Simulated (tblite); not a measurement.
C8H11 (doublet state).
SMILES with atom numbers: `[CH2:1]1[CH2:2][CH:3]1[C:4]1[C@H:5]2[CH2:6][CH2:7][C@@H:8]12` (hydrogens: H9, H10 on C1; H11, H12 on C2; H13 on C3; H14 on C5; H15, H16 on C6; H17, H18 on C7; H19 on C8)

Cartesian coordinates in Å at the GFN2-xTB level; atoms count from 1:
```xyz
19
C8H11 angstrom
C      2.4370    0.3130   -1.0224
C      2.4187    0.0943    0.4510
C      1.4301   -0.6551   -0.4376
C      0.0292   -0.3304   -0.4656
C     -0.8056    0.6196    0.2691
C     -2.0831    0.9288   -0.5126
C     -2.4187   -0.5745   -0.5658
C     -1.1412   -0.8897    0.2123
H      2.0564    1.2512   -1.3958
H      3.2540   -0.0929   -1.5988
H      3.2124   -0.4809    0.9025
H      2.0302    0.8805    1.0789
H      1.6412   -1.7081   -0.5938
H     -0.4662    1.2240    1.0994
H     -1.9211    1.4132   -1.4751
H     -2.8049    1.5054    0.0616
H     -2.4645   -1.0161   -1.5606
H     -3.3247   -0.8279   -0.0196
H     -1.0892   -1.6452    0.9844
```

Computed with GFN2-xTB (tblite): harmonic, unscaled wavenumbers at the GFN2-xTB geometry, gas phase. This tight-binding method is rough: wavenumbers can miss measured ones by several per cent, in bad cases by 10 to 20. One conformer, not necessarily the lowest. Open shells enter through the occupations alone, without spin polarisation, and single modes of such species can be off by tens of per cent.

Harmonic wavenumbers (cm⁻¹): 51.1, 110.4, 150.8, 251.7, 308.4, 392.6, 510.8, 708.9, 726.0, 801.6, 816.5, 844.8, 866.3, 869.7, 902.5, 925.2, 951.2, 1017.9, 1027.1, 1036.4, 1037.6, 1047.7, 1061.8, 1072.3, 1083.1, 1114.9, 1139.1, 1154.8, 1176.9, 1188.3, 1190.5, 1244.5, 1245.1, 1250.2, 1331.7, 1427.4, 1466.6, 1467.4, 1483.3, 1538.8, 2981.7, 2993.9, 3008.1, 3017.8, 3019.1, 3025.0, 3032.8, 3086.4, 3089.0, 3098.5, 3115.5.

A = 5828, B = 1236, C = 1186 MHz; mass 107.086 u (most abundant isotopes); point group C1, symmetry number 1; spin multiplicity 2.

**Question.** What is the zero-point energy?

**Answer.** ½Σν̃ = 35730 cm⁻¹ = 102.16 kcal/mol.

**Question.** What is S at 273.15 K and 1 bar for an ideal gas of classical rigid rotors and harmonic oscillators?

**Answer.** Translation 39.51, rotation 27.76, vibration 16.47, spin (R ln 2) 1.38: S = 85.1 cal/(mol K).

**Question.** And Cp and H(273.15 K) − H(0)?

**Answer.** Cp = 28.11 cal/(mol K), of which vibrations give 20.16 (their classical limit is 51 R = 101.3); H(273.15 K) − H(0) = 4.62 kcal/mol without the zero-point energy, 2.45 from vibrations.

**Question.** Which modes carry the vibrational entropy at 273.15 K?

**Answer.** 51.1 cm⁻¹: 4.60; 110.4 cm⁻¹: 3.09; 150.8 cm⁻¹: 2.50; 251.7 cm⁻¹: 1.57; 308.4 cm⁻¹: 1.23; 392.6 cm⁻¹: 0.86 cal/(mol K); the other 45 give 2.62 together.

**Question.** How do the functions run with temperature in this model?

**Answer.** 
| T (K) | S (cal/(mol K)) | Cp (cal/(mol K)) | H − H(0) (kcal/mol) | G − H(0) (kcal/mol) | ln q(vib) |
| --- | --- | --- | --- | --- | --- |
| 100 | 65.8 | 14.4 | 1.10 | -5.48 | 1.05 |
| 200 | 77.6 | 20.9 | 2.84 | -12.68 | 2.61 |
| 300 | 87.9 | 31.1 | 5.41 | -20.96 | 4.23 |
| 500 | 109.0 | 52.3 | 13.85 | -40.64 | 7.94 |
| 800 | 138.3 | 72.0 | 32.79 | -77.84 | 14.12 |
| 1000 | 155.3 | 80.3 | 48.07 | -107.23 | 18.22 |

q(vib) and H(0) count from the zero-point level.

Hindered rotation and anharmonicity are outside this model. Other conformers, if any are populated, would add a mixing term that is left out. The structure is chiral; the term R ln 2 for an equal mix with its mirror image is left out.

The run took 0.48 s on Arm Neoverse V2, one thread, shared host with 96 logical CPUs at a one-minute load of 38. This covers the Hessian and the dipole derivatives.
